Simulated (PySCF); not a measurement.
Isomers of C3H12O2Si3.

All values: PBE0/pcSseg-1 (PySCF) at GFN2-xTB geometries, gas phase, one conformer each.

(1) Rank by the lowest Hirshfeld charge on any atom, lowest value first.
A. `[CH3:1][O:2][SiH2:3][C:4]([SiH3:5])([SiH3:6])[CH:7]=[O:8]` with C1–O2–Si3–C4 -179°, O2–Si3–C4–Si5 64°, Si3–C4–C7–O8 0°
B. `[CH3:1][SiH2:2][CH2:3][C:4](=[O:5])[O:6][SiH2:7][SiH3:8]` with C1–Si2–C3–C4 -50°, Si2–C3–C4–O5 -82°, C3–C4–O6–Si7 -173°, C4–O6–Si7–Si8 4°
C. `[CH2:1]=[CH:2][O:3][Si@:4]([OH:5])([SiH3:6])[CH2:7][SiH3:8]` with C1–C2–O3–Si4 -5°, C2–O3–Si4–O5 64°, O3–Si4–O5–H 54°, O3–Si4–C7–Si8 -56°

(2) Rank by dipole moment, lowest first.
A. `[SiH3:1][O:2]/[CH:3]=[CH:4]/[CH2:5][SiH2:6][O:7][SiH3:8]` with Si1–O2–C3–C4 168°, C3–C4–C5–Si6 100°, C4–C5–Si6–O7 -47°, C5–Si6–O7–Si8 28°
B. `[CH3:1][SiH2:2][CH2:3][C:4](=[O:5])[O:6][SiH2:7][SiH3:8]` with C1–Si2–C3–C4 -50°, Si2–C3–C4–O5 -82°, C3–C4–O6–Si7 -173°, C4–O6–Si7–Si8 4°
C. `[CH3:1][CH2:2][C:3](=[O:4])[SiH2:5][O:6][SiH2:7][SiH3:8]` with C1–C2–C3–O4 0°, C2–C3–Si5–O6 179°, C3–Si5–O6–Si7 -1°, Si5–O6–Si7–Si8 69°

(3) Rank by the highest Hirshfeld charge on any atom, highest value first.
A. `[SiH3:1][O:2]/[CH:3]=[CH:4]/[CH2:5][SiH2:6][O:7][SiH3:8]` with Si1–O2–C3–C4 168°, C3–C4–C5–Si6 100°, C4–C5–Si6–O7 -47°, C5–Si6–O7–Si8 28°
B. `[CH3:1][O:2][SiH2:3][C:4]([SiH3:5])([SiH3:6])[CH:7]=[O:8]` with C1–O2–Si3–C4 -179°, O2–Si3–C4–Si5 64°, Si3–C4–C7–O8 0°
C. `[CH3:1][CH2:2][C:3](=[O:4])[SiH2:5][O:6][SiH2:7][SiH3:8]` with C1–C2–C3–O4 0°, C2–C3–Si5–O6 179°, C3–Si5–O6–Si7 -1°, Si5–O6–Si7–Si8 69°

Answers

(1) C (-0.305 e), A (-0.237 e), B (-0.224 e).

(2) A (0.97 D), B (2.27 D), C (2.90 D).

(3) A (+0.410 e), C (+0.395 e), B (+0.362 e).

All values together:

```tsv
SMILES	μ (D)	HOMO (eV)	LUMO (eV)	lowest IAO charge (e)	highest IAO charge (e)	lowest Hirshfeld charge (e)	highest Hirshfeld charge (e)
CO[SiH2]C([SiH3])([SiH3])C=O	2.15	-7.72	-1.13	-0.810 (C)	+0.991 (Si)	-0.237 (C)	+0.362 (Si)
[SiH3]O/C=C/C[SiH2]O[SiH3]	0.97	-6.45	0.23	-0.887 (O)	+1.025 (Si)	-0.305 (O)	+0.410 (Si)
C[SiH2]CC(=O)O[SiH2][SiH3]	2.27	-7.98	-0.30	-0.716 (C)	+0.792 (Si)	-0.224 (O)	+0.363 (Si)
C=CO[Si@](O)([SiH3])C[SiH3]	0.86	-7.06	-0.05	-0.849 (C)	+1.179 (Si)	-0.305 (O)	+0.409 (Si)
CCC(=O)[SiH2]O[SiH2][SiH3]	2.90	-7.03	-1.28	-0.882 (O)	+0.956 (Si)	-0.307 (O)	+0.395 (Si)
```

Conformers: `[CH3:1][O:2][SiH2:3][C:4]([SiH3:5])([SiH3:6])[CH:7]=[O:8]` with C1–O2–Si3–C4 -179°, O2–Si3–C4–Si5 64°, Si3–C4–C7–O8 0°; `[SiH3:1][O:2]/[CH:3]=[CH:4]/[CH2:5][SiH2:6][O:7][SiH3:8]` with Si1–O2–C3–C4 168°, C3–C4–C5–Si6 100°, C4–C5–Si6–O7 -47°, C5–Si6–O7–Si8 28°; `[CH3:1][SiH2:2][CH2:3][C:4](=[O:5])[O:6][SiH2:7][SiH3:8]` with C1–Si2–C3–C4 -50°, Si2–C3–C4–O5 -82°, C3–C4–O6–Si7 -173°, C4–O6–Si7–Si8 4°; `[CH2:1]=[CH:2][O:3][Si@:4]([OH:5])([SiH3:6])[CH2:7][SiH3:8]` with C1–C2–O3–Si4 -5°, C2–O3–Si4–O5 64°, O3–Si4–O5–H 54°, O3–Si4–C7–Si8 -56°; `[CH3:1][CH2:2][C:3](=[O:4])[SiH2:5][O:6][SiH2:7][SiH3:8]` with C1–C2–C3–O4 0°, C2–C3–Si5–O6 179°, C3–Si5–O6–Si7 -1°, Si5–O6–Si7–Si8 69°.

Time and hardware: 5 timed runs behind this (PBE0/pcSseg-1 NMR shielding; inputs of 20 atoms) took 61 s to 2.3 min of wall time each (median 83 s), on one thread of various Arm Neoverse and Intel Xeon processors. The hosts were shared with other jobs.
